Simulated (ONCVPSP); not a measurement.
# Building the ONCV potential for Ru (Z = 44) (PBE, scalar-relativistic).

ONCVPSP 4.0.1 input, shortened (lines: element, Z, core and valence counts, functional; n l f; lmax; l rc ep ncon nbas qcut; lloc lpopt rc5 dvloc0; l nproj debl; icmod fcfact rcfact), PBE, scalar-relativistic:

```
  Ru 44.00    6    5        4      upf
    1    0    2.00
    2    0    2.00
    2    1    6.00
    3    0    2.00
    3    1    6.00
    3    2   10.00
    4    0    2.00
    4    1    6.00
    4    2    7.00
    5    0    0.50
    5    1    0.50
    2
    0    1.50    0.00    4    9    6.00
    1    2.25    0.00    4    8    7.50
    2    2.05    0.00    4    8    9.00
    4    5    1.40    4.00
    0    2    1.30
    1    2    2.50
    2    1    0.60
    2    0.70    1.00
```

All-electron outer shells of the reference configuration (PBE, scalar-relativistic, ld1.x):

```tsv
shell	level (eV)	outermost node (bohr)	outermost maximum (bohr)
3p	-448.05	0.16	0.36
3d	-273.94	–	0.30
4s	-77.22	0.48	0.92
4p	-47.28	0.49	0.98
4d	-6.03	0.48	1.21
5s	-4.82	1.24	2.69
5p	-1.36	1.41	3.87
```

**Question.** Estimate the cutoffs (Ha) at which the residual kinetic energy of the hardest occupied pseudo-wave falls to 1 and 0.1 mHa per electron.

**Answer.** 23 Ha and 93 Ha.

**Question.** Does the potential have ghost states?

**Answer.** No bound ghost flagged; no localised positive-energy state flagged.

Its largest configuration-test error is -1.3 meV (4s2 4p6 4d7 5s0 5p0). 2 of 4 tests not solved or not reliable.

Timing: the ONCVPSP run behind this took 3 s on one thread (processor not recorded).
